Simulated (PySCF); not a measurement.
Match each property card to its molecule.

Structures:
1. `O=CC#CC#C[SiH2]S[SiH3]`
2. `[pH]1[pH][pH][pH][pH]1`
3. `C#C/C(=C\CF)OC(=C)C`

Card P (geometry PBE0-D3(BJ)/def2-SVP):
* Rotational constants A, B, C: 1.719, 1.710, 0.911 GHz
* Static isotropic polarisability (B3LYP/def2-SVPD): 132.0 au
* Isotropic shieldings of nuclei other than C and H, by class (GIAO CAM-B3LYP/pcSseg-2): 305 (5 P) ppm
* Vertical ionisation energy (ΔSCF B3LYP/def2-SVPD): 8.45 eV
* Lowest singlet excitation (TDDFT B3LYP/def2-SVPD): 4.42 eV (281 nm, f = 0.001)
* HOMO energy (B3LYP/def2-SVPD): -6.62 eV
* Dipole moment (B3LYP/def2-SVPD): 0.46 D

Card Q (geometry GFN2-xTB):
* Rotational constants A, B, C: 1.940, 0.304, 0.272 GHz
* Static isotropic polarisability (CAM-B3LYP/def2-SVPD): 151.9 au
* Isotropic shieldings of nuclei other than C and H, by class (GIAO PBE0/pcSseg-1): -438 (1 O), 404 (1 Si), 406 (1 Si), 808 (1 S) ppm
* Lowest triplet excitation (Tamm–Dancoff) (TDA CAM-B3LYP/def2-SVPD): 3.06 eV
* Dipole moment (CAM-B3LYP/def2-SVPD): 2.39 D
* 13C chemical shifts (computed TMS as zero) by class (GIAO PBE0/pcSseg-1): 180.8 (1 C), 100.3 (1 C), 99.0 (1 C), 88.2 (1 C), 77.7 (1 C) ppm

Card R (geometry PBE0-D3(BJ)/def2-SVP):
* Rotational constants A, B, C: 2.126, 0.731, 0.634 GHz
* Static isotropic polarisability (CAM-B3LYP/def2-SVPD): 102.6 au
* Vertical ionisation energy (ΔSCF CAM-B3LYP/def2-SVPD): 8.88 eV
* HOMO energy (CAM-B3LYP/def2-SVPD): -8.22 eV
* Point group: C1
* 13C chemical shifts (computed TMS as zero) by class (GIAO PBE0/pcSseg-1): 164.1 (1 C), 141.0 (1 C), 133.6 (1 C), 94.3 (1 C), 93.3 (1 C), 80.7 (1 C), 77.1 (1 C), 22.4 (1 C) ppm
* Lowest singlet excitation (TDDFT CAM-B3LYP/def2-SVPD): 5.18 eV (239 nm, f = 0.050)

All species are isolated and taken at one optimised geometry, non-relativistic unless stated; the electronic structure was computed with PySCF and density fitting. NMR classes are plain means over equivalent atoms (diastereotopic ones count apart unless rotation or inversion swaps them), as if these changed places fast.

Problem. Which card belongs to which structure?

Solution. P = 2, Q = 1, R = 3. What ties each card to its structure:
- 1 (card Q), C5H6OSSi2, monoisotopic mass 170.0 u, 9 heavy atoms: 5 C in 5 classes; the least shielded carbon (180.8 ppm) is an aldehyde carbon; an asymmetric top with C = 0.272 GHz, the lowest such constant on the cards; polarisability 151.9 au for 88 electrons; dipole 2.39 D.
- 2 (card P), P5H5, monoisotopic mass 159.9 u, 5 heavy atoms: a nearly oblate symmetric top with C = 0.911 GHz, the highest such constant on the cards; polarisability 132.0 au for 80 electrons; dipole 0.46 D.
- 3 (card R), C8H9FO, monoisotopic mass 140.1 u, 10 heavy atoms: 8 C in 8 classes; the least shielded carbon (164.1 ppm) is a vinylic carbon bearing oxygen; an asymmetric top with C = 0.634 GHz; polarisability 102.6 au for 74 electrons.

Wall time of the runs: CAM-B3LYP/pcSseg-2 NMR shielding (10 atoms), 53 s; PBE0/pcSseg-1 NMR shielding (2 runs, 15 to 19 atoms), 46 to 76 s each; TDDFT B3LYP/def2-SVPD (10 atoms), 1.9 min; TDDFT CAM-B3LYP/def2-SVPD (2 runs, 15 to 19 atoms), 87 s to 13 min each; PBE0-D3(BJ)/def2-SVP geometry optimisation (2 runs, 10 to 19 atoms), 1.7 to 21 min each. They ran on one thread of various Arm Neoverse processors. The times give a sense of scale, and aren't a controlled comparison. The hosts were shared with other jobs, which can slow a run.
